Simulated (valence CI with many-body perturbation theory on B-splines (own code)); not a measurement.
## E1 transitions of Rn LIV

Computed by configuration interaction combined with many-body perturbation theory (CI+MBPT): five valence electrons over a frozen Dirac-Fock core [Ar] 3d10, a basis of 9 s, 9 p, 8 d, 6 f, 3 g, 1 h functions for each j, with the one-electron correlation potential Σ1 (screened to all orders), the two-electron term Σ2, the three-electron term Σ3, Breit, model QED; selected single and double excitations, second order for the rest (own B-spline code, finite nucleus).

No measured spectrum was set against this ion. As an estimate, large intervals hold to a few tenths of a per cent, small ones and those within an open d or f shell to about a per cent. Among the levels kept, up to 350 cm⁻¹ of a level comes from second order outside the variational space, and about a tenth of that is noise between levels of different J, which matters for small intervals.

Lines 51 to 100 of 208 in falling wavelength, among levels below 5126.9 × 10³ cm⁻¹, chosen from the strongest by gf and those to the six lowest levels. Wavelengths and rates use the calculated energies. Electric multipoles are in the length gauge, E1 and E2 with the static RPA response of the core. Weak lines are less certain than strong ones. Lines between different terms over intervals too small for the method are left out, as are lines whose strength nearly cancels. The highest levels of a list are the least certain.

Levels are named by their leading jj configuration (3d3/2^4 stands for four electrons in 3d with j = 3/2), which in mixed levels can hold well under half, so a name can repeat and another be missing. Letters in brackets count levels of one name in rising energy.

```csv
λ vac (nm),Upper,Lower,A (s⁻¹),log gf,Branch %
8.527,(4s 4p1/2 4p3/2^3) J=1/2,(4s^2 4p3/2^3) J=3/2,4.57e+10,-1.00,1.5
8.500,(4s 4p1/2^2 4p3/2 4d3/2) J=3/2 [b],(4s^2 4p1/2 4p3/2 4d3/2) J=1/2 [a],7.95e+09,-1.46,0.9
8.494,(4s 4p1/2^2 4p3/2 4d3/2) J=3/2 [b],(4s^2 4p1/2 4p3/2 4d3/2) J=3/2 [a],3.95e+09,-1.77,0.4
8.471,(4s 4p1/2^2 4p3/2 4d5/2) J=7/2 [a],(4s^2 4p1/2 4p3/2 4d5/2) J=7/2 [a],7.49e+09,-1.19,1.2
8.450,(4s 4p1/2 4p3/2^3) J=3/2 [b],(4s^2 4p3/2^3) J=3/2,3.33e+10,-0.85,1.1
8.441,(4s 4p1/2^2 4p3/2 4d3/2) J=3/2 [b],(4s^2 4p1/2 4p3/2 4d3/2) J=5/2 [a],3.03e+10,-0.89,3.3
8.416,(4s 4p1/2^2 4p3/2 4d5/2) J=7/2 [b],(4s^2 4p1/2 4p3/2 4d5/2) J=9/2,3.96e+10,-0.47,2.5
8.352,(4s 4p1/2^2 4p3/2 4d3/2) J=5/2 [b],(4s^2 4p1/2 4p3/2 4d3/2) J=7/2,5.60e+10,-0.45,2.7
8.268,(4s 4p1/2^2 4p3/2^2) J=1/2,(4s^2 4p1/2 4p3/2^2) J=3/2,1.78e+08,-3.44,0.0
8.160,(4s 4p1/2^2 4p3/2^2) J=3/2,(4s^2 4p1/2 4p3/2^2) J=3/2,1.93e+10,-1.11,1.1
8.079,(4s 4p1/2^2 4p3/2 4d5/2) J=3/2 [b],(4s^2 4p1/2 4p3/2 4d5/2) J=5/2 [a],1.25e+10,-1.31,0.8
8.046,(4s 4p1/2^2 4p3/2 4d3/2) J=1/2 [b],(4s^2 4p1/2 4p3/2 4d3/2) J=1/2 [a],9.44e+09,-1.74,0.6
8.040,(4s 4p1/2^2 4p3/2 4d3/2) J=1/2 [b],(4s^2 4p1/2 4p3/2 4d3/2) J=3/2 [a],4.28e+10,-1.08,2.7
8.026,(4s 4p1/2^2 4p3/2 4d3/2) J=5/2 [b],(4s^2 4p1/2 4p3/2 4d3/2) J=3/2 [a],4.83e+09,-1.55,0.2
8.002,(4s 4p1/2^2 4p3/2 4d5/2) J=7/2 [b],(4s^2 4p1/2 4p3/2 4d5/2) J=7/2 [a],1.79e+10,-0.86,1.1
7.800,(4s 4p1/2^2 4p3/2 4d5/2) J=5/2 [b],(4s^2 4p1/2 4p3/2 4d5/2) J=3/2 [a],4.30e+09,-1.63,0.2
7.139,(4s 4p1/2^2 4p3/2 4d3/2) J=5/2 [a],(4s 4p1/2^2 4p3/2^2) J=3/2,6.87e+09,-1.50,9.8
7.106,(4s 4p1/2^2 4p3/2 4d3/2) J=3/2 [a],(4s 4p1/2^2 4p3/2^2) J=3/2,6.07e+09,-1.74,4.5
7.095,(4s 4p1/2^2 4p3/2 4d3/2) J=1/2 [a],(4s 4p1/2^2 4p3/2^2) J=3/2,1.34e+10,-1.69,22.7
7.068,(4s^2 4p1/2 4d3/2^2) J=5/2,(4s^2 4p1/2 4p3/2 4d3/2) J=3/2 [b],4.17e+09,-1.73,0.3
7.026,(4s 4p1/2^2 4p3/2 4d3/2) J=3/2 [a],(4s 4p1/2^2 4p3/2^2) J=1/2,8.87e+09,-1.58,6.5
7.015,(4s 4p1/2^2 4p3/2 4d3/2) J=1/2 [a],(4s 4p1/2^2 4p3/2^2) J=1/2,8.24e+09,-1.92,13.9
6.978,(4s^2 4p1/2 4d3/2^2) J=5/2,(4s^2 4p1/2 4p3/2 4d3/2) J=5/2 [b],9.83e+09,-1.37,0.6
6.948,(4s^2 4p3/2^3) J=3/2,(4s^2 4p1/2^2 4d5/2) J=5/2,2.72e+06,-5.10,1.1
6.809,(4s^2 4p1/2 4p3/2 4d3/2) J=3/2 [a],(4s^2 4p1/2 4p3/2^2) J=1/2,6.70e+09,-1.73,3.3
6.805,(4s^2 4p1/2 4p3/2 4d3/2) J=1/2 [a],(4s^2 4p1/2 4p3/2^2) J=1/2,6.05e+09,-2.08,27.0
6.534,(4s^2 4p1/2 4p3/2 4d3/2) J=5/2 [a],(4s^2 4p1/2 4p3/2^2) J=5/2,1.69e+10,-1.19,79.3
6.503,(4s^2 4p1/2 4p3/2 4d3/2) J=3/2 [a],(4s^2 4p1/2 4p3/2^2) J=5/2,1.90e+10,-1.32,9.4
6.479,(4s 4p1/2^2 4p3/2 4d3/2) J=3/2 [b],(4s 4p1/2^2 4p3/2^2) J=3/2,2.27e+10,-1.24,2.4
6.412,(4s 4p1/2^2 4p3/2 4d3/2) J=3/2 [b],(4s 4p1/2^2 4p3/2^2) J=1/2,7.16e+09,-1.75,0.8
6.377,(4s 4p1/2^2 4p3/2 4d3/2) J=5/2 [a],(4s 4p1/2^2 4p3/2^2) J=5/2,2.16e+10,-1.10,30.7
6.350,(4s 4p1/2^2 4p3/2 4d3/2) J=3/2 [a],(4s 4p1/2^2 4p3/2^2) J=5/2,4.02e+10,-1.01,29.7
6.328,(4s^2 4p1/2 4d3/2^2) J=5/2,(4s^2 4p1/2 4p3/2 4d3/2) J=7/2,4.74e+09,-1.77,0.3
6.322,(4s^2 4p1/2 4d3/2^2) J=1/2,(4s^2 4p1/2 4p3/2 4d3/2) J=1/2 [b],2.30e+10,-1.56,0.6
6.312,(4s^2 4p1/2 4p3/2 4d3/2) J=5/2 [a],(4s^2 4p1/2 4p3/2^2) J=3/2,2.37e+07,-4.07,0.1
6.304,(4s^2 4p1/2 4p3/2 4d3/2) J=7/2,(4s^2 4p1/2 4p3/2^2) J=5/2,3.00e+09,-1.84,99.9
6.287,(4s^2 4p1/2 4d3/2^2) J=1/2,(4s^2 4p1/2 4p3/2 4d3/2) J=3/2 [b],1.03e+10,-1.91,0.3
6.283,(4s^2 4p1/2 4p3/2 4d3/2) J=3/2 [a],(4s^2 4p1/2 4p3/2^2) J=3/2,1.11e+10,-1.58,5.5
6.280,(4s^2 4p1/2 4p3/2 4d3/2) J=1/2 [a],(4s^2 4p1/2 4p3/2^2) J=3/2,1.33e+10,-1.80,59.4
6.273,(4s^2 4p1/2^2 4d3/2) J=3/2,(4s^2 4p1/2^2 4p3/2) J=3/2,3.30e+10,-1.11,100.0
6.212,(4s 4p1/2^2 4p3/2 4d3/2) J=1/2 [b],(4s 4p1/2^2 4p3/2^2) J=3/2,2.64e+10,-1.51,1.7
6.203,(4s 4p1/2^2 4p3/2 4d3/2) J=5/2 [b],(4s 4p1/2^2 4p3/2^2) J=3/2,3.05e+09,-1.98,0.1
6.166,(4s 4p1/2^2 4p3/2 4d3/2) J=7/2,(4s 4p1/2^2 4p3/2^2) J=5/2,3.42e+09,-1.81,4.5
6.153,(4s^2 4p1/2 4d3/2^2) J=3/2,(4s^2 4p1/2 4p3/2 4d3/2) J=1/2 [b],7.52e+09,-1.77,0.1
6.151,(4s 4p1/2^2 4p3/2 4d3/2) J=1/2 [b],(4s 4p1/2^2 4p3/2^2) J=1/2,1.44e+10,-1.79,0.9
6.139,(4s^2 4p1/2 4d3/2^2) J=5/2,(4s^2 4p1/2 4p3/2 4d3/2) J=3/2 [a],1.52e+10,-1.29,0.9
6.119,(4s^2 4p1/2 4d3/2^2) J=3/2,(4s^2 4p1/2 4p3/2 4d3/2) J=3/2 [b],1.11e+10,-1.60,0.2
6.112,(4s^2 4p1/2 4d3/2^2) J=5/2,(4s^2 4p1/2 4p3/2 4d3/2) J=5/2 [a],1.68e+10,-1.25,1.0
6.052,(4s^2 4p1/2 4d3/2^2) J=3/2,(4s^2 4p1/2 4p3/2 4d3/2) J=5/2 [b],1.70e+10,-1.43,0.2
6.028,(4s^2 4p3/2^2 4d3/2) J=1/2,(4s^2 4p3/2^3) J=3/2,1.74e+10,-1.72,0.4
```

The calculation behind this needed 3.8 min of wall time on one thread of Arm Neoverse V1. The host was shared with other jobs.
